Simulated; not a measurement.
Reactions of `CC1=N[CH]1[SnH3]`.

Program: an electronic-structure code. Geometries: PBE0-D4/def2-TZVP. ΔE: electronic, gas phase. CCSD(T)/CBS is the MP2 limit (def2-TZVPP, def2-QZVPP) plus CCSD(T) − MP2 in def2-TZVPP, frozen cores. This one scheme is used for every species. Functionals use def2-TZVPP. Elements past krypton have def2 core potentials. For I, Sn outer-core shells are correlated without core-valence functions, which leaves a few kJ/mol of doubt a bond. One conformer a species, not always the lowest.

```json
{"reaction": "`CC1=N[CH]1[SnH3]` + HI → `[SnH3][I]` + `CC1=NC1`", "CCSD(T)/def2-SVP (eV)": "-1.41", "B2PLYP (eV)": "-1.45", "ωB97M-V (eV)": "-1.45", "HF/CBS(def2) (eV)": "-1.72"}
{"reaction": "`CC1=N[CH]1[SnH3]` + `OC(F)(F)F` → `FC(F)(F)[O][SnH3]` + `CC1=NC1`", "CCSD(T)/def2-SVP (eV)": "-0.71", "B2PLYP (eV)": "-0.73", "ωB97M-V (eV)": "-0.73", "HF/CBS(def2) (eV)": "-0.89"}
{"reaction": "`CC1=N[CH]1[SnH3]` + H–F → `[F][SnH3]` + `CC1=NC1`", "CCSD(T)/def2-SVP (eV)": "-0.87", "B2PLYP (eV)": "-0.91", "ωB97M-V (eV)": "-0.88", "HF/CBS(def2) (eV)": "-1.17"}
{"reaction": "`CC1=N[CH]1[SnH3]` + `CC(=N)O` → `N=C(O)[CH2][SnH3]` + `CC1=NC1`", "CCSD(T)/def2-SVP (eV)": "-0.11", "B2PLYP (eV)": "-0.10", "ωB97M-V (eV)": "-0.12", "HF/CBS(def2) (eV)": "-0.13"}
{"reaction": "`CC1=N[CH]1[SnH3]` + `N[SiH3]` → `[SiH3][NH][SnH3]` + `CC1=NC1`", "CCSD(T)/def2-SVP (eV)": "-0.36", "B2PLYP (eV)": "-0.31", "ωB97M-V (eV)": "-0.31", "HF/CBS(def2) (eV)": "-0.46"}
```

Q: Give the CCSD(T)/CBS values in the same order. (An estimate is asked.)

A: the program gave: -1.45, -0.69, -0.77, -0.11, -0.32 eV.

Largest T1 diagnostic: 0.014, for `[F][SnH3]`.

Wall-clock times of runs on species here (2 to 12 atoms): PBE0-D4/def2-TZVPP single point (12 runs), 0.15 to 4.9 s each; B97M-V/def2-TZVPP single point (12 runs), 0.45 to 14 s each; PBE0-D4/def2-TZVP relaxation (12 runs), 0.76 s to 1.9 min each; PBE0-D4/def2-TZVP vibrational analysis (12 runs), 1.2 s to 4 min each. They ran on 2 to 4 threads of various Arm Neoverse and Intel Xeon processors (where recorded). Some hosts were shared with other jobs. The program was a development build.
